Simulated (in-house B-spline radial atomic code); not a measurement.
Orbital energies and mean radii along the 47-electron series, configuration [Kr] 4d10 4f1. The effective charge is n√(-2ε), a non-relativistic measure. Computed with a radial B-spline atomic code at the basis-set limit: Dirac-Hartree-Fock, average of the configuration, finite nuclei.

For ions that NIST doesn't list, the configuration is carried over from the isoelectronic series.

| ion | Z | energy of 4d5/2 (Eh) | mean radius of 4d5/2 (bohr) | energy of 4p1/2 (Eh) | mean radius of 4p1/2 (bohr) | energy of 4p3/2 (Eh) | mean radius of 4p3/2 (bohr) | effective charge of 4d5/2 |
| --- | --- | --- | --- | --- | --- | --- | --- | --- |
| Bh60+ | 107 | -151.79 | 0.26099 | -193.09 | 0.23166 | -168.67 | 0.26408 | 69.694 |
| Hs61+ | 108 | -156.27 | 0.25762 | -199.38 | 0.22787 | -173.56 | 0.26069 | 70.715 |
| Mt62+ | 109 | -160.82 | 0.25435 | -205.82 | 0.22415 | -178.52 | 0.25738 | 71.737 |
| Ds63+ | 110 | -165.43 | 0.25115 | -212.41 | 0.22049 | -183.55 | 0.25415 | 72.758 |
| Rg64+ | 111 | -170.11 | 0.24803 | -219.16 | 0.21689 | -188.66 | 0.25098 | 73.78 |
| Cn65+ | 112 | -174.85 | 0.24499 | -226.07 | 0.21335 | -193.84 | 0.24789 | 74.801 |
| Fl67+ | 114 | ? | ? | ? | ? | ? | ? | ? |
| Mc68+ | 115 | ? | ? | ? | ? | ? | ? | ? |
| Lv69+ | 116 | -194.45 | 0.2335 | -255.46 | 0.1997 | -215.31 | 0.23618 | 78.883 |
| Ts70+ | 117 | ? | ? | ? | ? | ? | ? | ? |
| Og71+ | 118 | -204.65 | 0.22815 | -271.3 | 0.19316 | -226.49 | 0.23069 | 80.924 |

Question: Fill in the row of Fl67+.

Answer: energy of 4d5/2 (Eh): -184.52; mean radius of 4d5/2 (bohr): 0.23911; energy of 4p1/2 (Eh): -240.4; mean radius of 4p1/2 (bohr): 0.20643; energy of 4p3/2 (Eh): -204.43; mean radius of 4p3/2 (bohr): 0.24191; effective charge of 4d5/2: 76.842.

Question: Fill in the row of Mc68+.

Answer: energy of 4d5/2 (Eh): -189.46; mean radius of 4d5/2 (bohr): 0.23628; energy of 4p1/2 (Eh): -247.84; mean radius of 4p1/2 (bohr): 0.20304; energy of 4p3/2 (Eh): -209.83; mean radius of 4p3/2 (bohr): 0.23901; effective charge of 4d5/2: 77.863.

Question: Fill in the row of Ts70+.

Answer: energy of 4d5/2 (Eh): -199.52; mean radius of 4d5/2 (bohr): 0.2308; energy of 4p1/2 (Eh): -263.28; mean radius of 4p1/2 (bohr): 0.19641; energy of 4p3/2 (Eh): -220.86; mean radius of 4p3/2 (bohr): 0.23341; effective charge of 4d5/2: 79.904.

Question: How does the screening of 4d5/2 change?

Answer: Z less the effective charge goes from 37.31 at Z = 107 to 37.08 at Z = 118.

Run times: 11 timed runs behind this needed 0.68 to 3.5 s of wall time each (median 0.94 s), on one thread (processor not recorded).
